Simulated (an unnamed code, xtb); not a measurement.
**C3H8FNSi2: which of two isomers lies lower**

Structure I: `F[Si@@H]1N[SiH2]C12CC2`, a singlet. Structure II: `CC#C[SiH2]N[SiH2]F`, a singlet. Both are isolated molecules in the gas phase, relaxed with B3LYP/def2-SVP; each stands in its lowest conformer found.

I (Å):

```xyz
15

C    -0.4960    0.4031   -0.7028
C     0.8646    0.3660   -1.3798
C    -0.2166    1.2228   -1.9533
F    -3.0008   -0.9025   -1.5460
N    -2.1092   -0.3454    1.0779
Si   -1.7494   -0.9754   -0.4974
Si   -0.9703    1.0000    1.0303
H    -1.3122   -2.3948   -0.5707
H    -2.7481   -0.6551    1.8010
H     0.1127    0.9349    2.0594
H    -1.5893    2.3588    1.1157
H     1.7041    0.8542   -0.8736
H     1.1470   -0.5468   -1.9156
H    -0.6957    0.9091   -2.8866
H    -0.1336    2.3095   -1.8452
```

II (Å):

```xyz
15

C     3.5415   -2.6517   -0.0369
C     2.2406   -2.0921   -0.3786
C     1.1493   -1.6249   -0.6619
F    -2.7950    2.3598   -0.9856
N    -0.4738    0.8179   -1.0769
Si   -0.4913   -0.9345   -1.0974
Si   -1.4477    1.9195   -0.1755
H     4.0525   -3.0482   -0.9298
H     4.1957   -1.8882    0.4157
H     3.4388   -3.4771    0.6868
H    -1.5105   -1.3574   -0.0997
H    -0.8601   -1.4541   -2.4452
H     0.1685    1.2514   -1.7395
H    -1.8983    1.2601    1.0732
H    -0.6852    3.1724    0.0571
```

Task: Which of the two would you expect CCSD(T)/def2-SVP + ΔMP2/def2-TZVPP electronic energies to favour?

Result: Structure I; the calculation gives E(II) − E(I) = +0.333 eV.

The same difference at several levels:

```csv
level,geometry,E(II) − E(I) (eV),departure from the last row (eV),"job, with rough time for the two"
B3LYP/def2-SVP,B3LYP/def2-SVP,+0.293,−0.040,"optimisation, 62 s"
HF/def2-SVP,B3LYP/def2-SVP,+0.057,−0.276,part of the CCSD(T) run
MP2/def2-SVP,B3LYP/def2-SVP,+0.476,+0.143,part of the CCSD(T) run
CCSD(T)/def2-SVP,B3LYP/def2-SVP,+0.399,+0.066,single point
CCSD(T)/def2-SVP + ΔMP2/def2-TZVPP,B3LYP/def2-SVP,+0.333,,"single point, 65 s"
```

As drawn, II has 1 C≡C, 1 Si–H in place of 1 C–Si, 2 C–C, 1 C–H. Structure I has a 3-membered ring and a 4-membered ring, II no ring.

The levels shown agree on the order. The largest departure from CCSD(T)/def2-SVP + ΔMP2/def2-TZVPP is that of HF/def2-SVP, 0.276 eV. A small imaginary or near-zero mode remains, so no thermal terms are given. Levels run at GFN2-xTB geometries aren't shown. The last row adds to CCSD(T) the change of the MP2 difference between the two basis sets, here −0.066 eV.

The correlated steps freeze 15 core orbitals. Run with the unnamed code, xtb 6.7.1; the last row on 4 threads of Arm Neoverse V2 on a shared host.

Wall time of the runs with 15 atoms in the input: unnamed code (10 runs), 0.16 to 46 s each. They ran on 4 threads of Arm Neoverse V2. The times give a sense of scale. The machines were shared, so the times are rough. The unnamed code was a development build.
